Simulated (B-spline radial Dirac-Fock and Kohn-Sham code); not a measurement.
**Scattering functions of Cm⁴¹⁺**

System: curium as Cm⁴¹⁺ in the configuration [Kr] 4d10 4f9.

Input file task.json (cfg lists n, l and occupation; rrms is the nuclear radius in fm):

```json
{"items": [{
  "Z": 96,
  "q": 41,
  "cfg": [[1, 0, 2], [2, 0, 2], [2, 1, 6], [3, 0, 2], [3, 1, 6], [3, 2, 10], [4, 0, 2], [4, 1, 6], [4, 2, 10], [4, 3, 9]],
  "A": 247,
  "rrms": 5.8153,
  "do": ["scatter"],
  "s": [0.0, 0.05, 0.1, 0.15, 0.2, 0.25, 0.3, 0.35, 0.4, 0.45, 0.5, 0.6, 0.7, 0.8, 0.9, 1.0, 1.1, 1.2, 1.4, 1.6, 1.8, 2.0, 2.5, 3.0, 3.5, 4.0, 5.0, 6.0],
  "pz": [0, 0.1, 0.14, 0.2, 0.28, 0.4, 0.57, 0.81, 1.1, 1.6, 2.3, 3.2, 4.6, 6.5, 9.2, 13.0, 18.0, 26.0, 37.0, 52.0, 74.0],
  "hv_scatter": [2000, 8047.8, 17479.3, 20000, 50000, 200000, 500000, 1000000]
}]}
```

Run with: `python xray_run.py task.json out`

The computed values come from an atomic code on a B-spline grid: Dirac-Fock orbitals of the configuration average with a finite nucleus. f₀ is the Fourier transform of the spherical electron density, S the Waller-Hartree incoherent function, and s = sin θ/λ. The electron scattering factor follows from the Mott-Bethe formula f_e = 0.023934 Å⁻¹·(Z − f₀)/s².

```
s (Å⁻¹)      f₀       S  f_e (Å)
      0  55.000   0.000        –
   0.05  54.939   0.044  393.101
    0.1  54.757   0.175   98.712
   0.15  54.455   0.392   44.193
    0.2  54.037   0.691   25.109
   0.25  53.505   1.069   16.273
    0.3  52.867   1.521   11.471
   0.35  52.127   2.041    8.572
    0.4  51.291   2.623    6.688
   0.45  50.369   3.260    5.393
    0.5  49.368   3.945    4.464
    0.6  47.162   5.432    3.247
    0.7  44.748   7.027    2.503
    0.8  42.198   8.680    2.012
    0.9  39.586  10.346    1.667
      1  36.976  11.992    1.413
    1.1  34.428  13.595    1.218
    1.2  31.988  15.140    1.064
    1.4  27.571  18.032    0.836
    1.6  23.895  20.669    0.674
    1.8  20.980  23.089    0.554
      2  18.743  25.329    0.462
    2.5  15.206  30.257    0.309
      3  13.041  34.248    0.221
    3.5  11.208  37.364    0.166
      4   9.510  39.794    0.129
      5   6.898  43.355    0.085
      6   5.469  45.888    0.060
```

f₀ starts at the number of electrons, 55, and has fallen to half at s ≈ 1.40 Å⁻¹. The sum of ⟨r²⟩ over the electrons is 3.311 bohr². For an ion f_e diverges as s goes to zero, because of the net charge.
